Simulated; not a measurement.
Gas-phase electronic energies from the program, PBE0-D4/def2-TZVP geometries. CCSD(T)/CBS is the MP2 limit (def2-TZVPP, def2-QZVPP) plus CCSD(T) − MP2 in def2-TZVPP, frozen cores. This one scheme is used for every species. DFT in def2-TZVPP. One conformer a species, not always the lowest. Close contacts that the SMILES don't draw, and that count in the energies: Cl···B 2.15 Å in `BC(F)Cl`; Cl···B 2.10 Å in `BC(F)(Cl)[SiH2]N`.

`N[SiH2]OC=O` + `BC(F)Cl` → `BC(F)(Cl)[SiH2]N` + `O=CO`  (formal exchange of groups at the Si–O bond)

`N[SiH2]OC=O`:

Cartesian coordinates in Å:
```
N 1.917 0.114 0.595
Si 0.355 0.562 0.106
O -0.582 -0.837 -0.175
C -1.841 -0.695 -0.567
O -2.387 0.358 -0.745
H 2.106 -0.210 1.529
H 2.601 -0.222 -0.063
H 0.450 1.291 -1.174
H -0.289 1.310 1.204
H -2.330 -1.671 -0.711
```

`BC(F)Cl`:

Z-matrix (Å, degrees):
```
B
Cl 1 2.149
C 1 1.550 2 58.1
H 1 1.191 2 106.4 3 113.5
H 1 1.190 2 107.6 3 -112.4
F 3 1.337 1 121.2 2 -106.2
H 3 1.088 1 124.3 2 99.9
```

`BC(F)(Cl)[SiH2]N`:

Cartesian coordinates in Å:
```
B -0.773 -1.458 -0.874
C 0.128 -1.015 0.315
F 0.482 -1.945 1.227
Cl 1.283 -1.169 -1.201
Si 0.325 0.762 0.989
N 0.054 1.985 -0.166
H -1.014 -2.619 -0.995
H -1.338 -0.617 -1.504
H 1.705 0.860 1.521
H -0.695 0.869 2.061
H 0.725 2.152 -0.898
H -0.882 2.194 -0.474
```

`O=CO`:

Z-matrix (Å, degrees):
```
C
O 1 1.194
O 1 1.335 2 125.1
H 1 1.099 2 125.1 3 -180.0
H 3 0.969 1 107.3 2 0.0
```

Problem. Is it downhill or uphill in electronic energy at CCSD(T)/CBS, and by how much? (Best estimate.)

Solution. Computed: Uphill: ΔE = +101.3 kJ/mol.

Problem. What do these levels give: PBE-D4, ωB97M-V, B2PLYP, r2SCAN, HF/def2-TZVPP, SCS-MP2/def2-TZVPP, CCSD/def2-TZVPP, CCSD(T)/def2-TZVPP, MP2/def2-QZVPP, SCS-MP2/def2-QZVPP, HF/CBS(def2), MP2/CBS(def2)? (Best estimate.)

Solution. Computed: PBE-D4 84.3, ωB97M-V 98.8, B2PLYP 105.8, r2SCAN 98.0, HF/def2-TZVPP 125.5, SCS-MP2/def2-TZVPP 107.3, CCSD/def2-TZVPP 106.0, CCSD(T)/def2-TZVPP 101.8, MP2/def2-QZVPP 103.6, SCS-MP2/def2-QZVPP 107.5, HF/CBS(def2) 127.5, MP2/CBS(def2) 102.7 kJ/mol.

Largest T1 diagnostic among the species: 0.016.

In def2-TZVPP, CCSD(T) changes the Hartree–Fock value by −23.7 kJ/mol (the triples alone add −4.2 kJ/mol) and MP2 changes it by −22.3 kJ/mol. From PBE to PBE0 (25 % exact exchange), in def2-TZVPP and without D4, ΔE moves by +7.1 kJ/mol.

Wall times of runs on species here (5 to 12 atoms): PBE-D4/def2-TZVPP single point (4 runs), 1.1 to 2.3 s each on 2 to 4 threads, plus one NVIDIA H100 GPU for one of the runs; B97M-V/def2-TZVPP single point (2 runs), 3.7 to 9 s each on 2 threads; PBE0-D4/def2-TZVP relaxation (4 runs), 11 to 24 s each on 2 to 4 threads, plus one NVIDIA H100 GPU for one of the runs; CCSD(T)/def2-QZVPP single point, 8 min on 2 threads. They ran on various AMD EPYC, Arm Neoverse and Intel Xeon processors. The hosts and some GPUs were shared, and the program was a development build.
